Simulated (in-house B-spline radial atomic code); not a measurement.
A radial electron density 4πr²n(r) was computed for an atom or ion in its tabulated ground configuration with a B-spline radial code for spherical atoms; method: Dirac-Hartree-Fock, average of configuration. Columns: r (bohr), 4πr²n(r) (electrons per bohr), bar.

```
0.000341    3.525 #
0.000415    4.757 #
0.000506    6.406 ##
0.000616    8.562 ##
 0.00075    11.38 ###
0.000913    15.04 ####
 0.00111     19.7 #####
 0.00135     25.6 #######
 0.00165    33.17 #########
 0.00201     42.3 ###########
 0.00244    52.99 ##############
 0.00298    65.72 #################
 0.00363    79.64 #####################
 0.00442    94.17 #########################
 0.00538    108.1 #############################
 0.00655      120 ################################
 0.00797    128.1 ##################################
 0.00971      131 ###################################
  0.0118    128.5 ##################################
  0.0144    122.2 #################################
  0.0175    116.2 ###############################
  0.0214    115.7 ###############################
   0.026    124.7 #################################
  0.0317    142.1 ######################################
  0.0386    159.4 ##########################################
   0.047    165.3 ############################################
  0.0572    154.7 #########################################
  0.0696    137.3 #####################################
  0.0848    131.6 ###################################
   0.103    144.5 ######################################
   0.126    157.6 ##########################################
   0.153    144.8 #######################################
   0.186    112.2 ##############################
   0.227    93.16 #########################
   0.277    101.2 ###########################
   0.337    107.1 #############################
    0.41    87.02 #######################
   0.499    52.37 ##############
   0.608    24.69 #######
   0.741    9.845 ###
   0.902    3.188 #
     1.1   0.6765 
    1.34  0.07768 
    1.63 0.004089 
    1.98 8.39e-05 
    2.42 4.362e-07
```

Which atom or ion is it?
A. Fr26+
B. Th26+
C. Fr25+
D. Rn25+

C. The area under the curve, ∫4πr²n dr = ∫r·4πr²n d(ln r) on this logarithmic grid, is 62 electrons, which only this option has. The configuration is [Kr] 4d10 4f14 5s2.

Timing: a run of the calculation behind this took 0.86 s on one thread (processor not recorded).
